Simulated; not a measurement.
V2+, configuration [Ne] 3s2 3p5.5 3d3 4s0.5 (fractional occupations, a model configuration).

Method: Dirac Kohn-Sham, LDA (Slater exchange, VWN5 correlation), spin-unpolarised, spherical densities, point nucleus; open shells fill j = l - 1/2 first; computed with a radial shooting solver on a logarithmic mesh with Libxc functionals.

Energy parts (Ry):
part                       energy
total                 -1890.92191
kinetic                1910.32124
electron-nucleus      -4476.78101
Hartree                 760.68199
exchange-correlation    -85.14413

Orbitals (lengths in bohr, moments of r in powers of bohr; <r^-3> diverges for s and p1/2; r(max) is where P^2 peaks):
| orbital | occ. | eigenvalue (Ry) | r(max) | <1/r> | <r^4> | <r^-3> | small-component weight |
|---|---|---|---|---|---|---|---|
| 1s1/2 | 2 | -394.8874 | 0.04358 | 22.80 | 0.00009129 | - | 6.78e-03 |
| 2s1/2 | 2 | -45.73643 | 0.2561 | 4.802 | 0.02237 | - | 1.20e-03 |
| 2p1/2 | 2 | -38.87312 | 0.2064 | 4.746 | 0.01727 | - | 1.18e-03 |
| 2p3/2 | 4 | -38.35201 | 0.2087 | 4.680 | 0.01787 | 304.5 | 1.17e-03 |
| 3s1/2 | 2 | -6.63002 | 0.8179 | 1.498 | 1.709 | - | 2.56e-04 |
| 3p1/2 | 2 | -4.75991 | 0.8361 | 1.378 | 2.400 | - | 2.24e-04 |
| 3p3/2 | 3.5 | -4.69680 | 0.8428 | 1.364 | 2.479 | 37.10 | 2.21e-04 |
| 3d3/2 | 3 | -1.81811 | 0.8633 | 1.047 | 9.094 | 3.019 | 1.38e-04 |
| 3d5/2 | 0 | -1.81238 | 0.8654 | 1.044 | 9.187 | 2.982 | 1.38e-04 |
| 4s1/2 | 0.5 | -1.41324 | 2.404 | 0.4868 | 104.1 | - | 4.29e-05 |

The highest occupied level is 4s1/2 at -19.228 eV. The configuration is held as typed, so some empty levels lie below it. Summed over all electrons, <r^2> = 19.52 bohr^2, which gives a Langevin (diamagnetic) susceptibility term of -15.5 x 10^-6 cm^3/mol. The density falls to 0.001 e/bohr^3 at r = 3.54 bohr.

Run on one thread of a shared host, so times are rough (Arm Neoverse N1): 0.13 s of CPU time, 0.13 s wall, 15 iterations on 2486 mesh points.
